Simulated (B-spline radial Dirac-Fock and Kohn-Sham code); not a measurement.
# Binding energies of Rn¹⁴⁺

System: Rn¹⁴⁺, configuration 1s2 2s2 2p6 3s2 3p6 3d10 4s2 4p6 4d10 4f14 5s2 5p6 5d4; nuclear rms radius 5.6915 fm (A = 222).

Input of the calculation (task.json; shells as n, l, electrons):

```json
{"items": [{
  "Z": 86,
  "q": 14,
  "cfg": [[1, 0, 2], [2, 0, 2], [2, 1, 6], [3, 0, 2], [3, 1, 6], [3, 2, 10], [4, 0, 2], [4, 1, 6], [4, 2, 10], [4, 3, 14], [5, 0, 2], [5, 1, 6], [5, 2, 4]],
  "A": 222,
  "rrms": 5.6915,
  "do": ["binding"]
}]}
```

Run with: `python xray_run.py task.json out`

The computed values come from an atomic code on a B-spline grid: Dirac-Fock ΔSCF + Breit + QED. Correlation and solid-state effects are left out. Energies are counted from the vacuum level.

All terms are in eV, carry their sign (relaxation lowers the binding energy) and add up to the binding energy; ⟨r⟩ is the mean radius of the orbital in the initial state.

```tsv
subshell	−ε (Koopmans)	relaxation	Gaunt	retardation	QED	binding energy	⟨r⟩ (bohr)
K	99347.9	-91.20	-420.15	40.02	-201.79	98674.8	0.015
L1	18466.3	-51.86	-49.26	3.71	-31.99	18336.9	0.062
L2	17746.4	-57.15	-83.67	8.40	-1.54	17612.4	0.051
L3	14991.6	-52.31	-54.77	12.53	-3.85	14893.2	0.060
M1	4803.3	-26.40	-9.46	0.68	-7.52	4760.7	0.162
M2	4478.9	-27.78	-16.26	1.38	-0.57	4435.7	0.153
M3	3848.1	-25.15	-10.23	2.48	-1.01	3814.2	0.170
M4	3327.2	-28.50	-7.26	0.70	0.55	3292.7	0.148
M5	3196.3	-27.60	-5.05	0.76	0.21	3164.6	0.153
N1	1383.6	-8.64	-2.13	0.16	-1.94	1371.1	0.356
N2	1239.5	-8.71	-3.70	0.31	-0.11	1227.3	0.356
N3	1078.5	-7.38	-2.13	0.58	-0.22	1069.3	0.389
N4	844.7	-7.56	-1.16	0.10	0.15	836.3	0.390
N5	814.4	-7.15	-0.66	0.12	0.07	806.8	0.401
N6	508.8	-7.54	0.08	-0.06	0.13	501.4	0.399
N7	501.5	-7.33	0.30	-0.06	0.10	494.5	0.404
O1	472.2	-1.26	-0.50	0.04	-0.47	470.0	0.752
O2	414.1	-1.20	-0.81	0.06	-0.02	412.2	0.783
O3	376.6	-0.94	-0.45	0.13	-0.04	375.3	0.847
O4,5	290.2	-0.68	-0.13	0.02	0.03	289.5	0.953
```

For the deepest level, K (1s), the Breit terms make up -0.385 % of the binding energy, QED -0.204 % and orbital relaxation -0.092 %.

Spin-orbit splittings: 2p 2719.2 eV, 3p 621.4 eV, 3d 128.1 eV, 4p 157.9 eV, 4d 29.48 eV, 4f 6.89 eV, 5p 36.89 eV.

Going to the tabulated ground configuration of the next ion removes an electron from O4,5 (5d), computed at 289.5 eV. NIST lists 293 ± 3 eV as the ionisation energy of this species (theoretical), +3.53 eV from the computed value. Where a p, d or f shell is open in either ion the computed value averages over both j values and all terms, while the table refers to the lowest levels; that difference holds spin-orbit splitting (largest in heavy or highly charged ions), term energies where several electrons share open shells, and correlation, and it can reach 10 % or more.
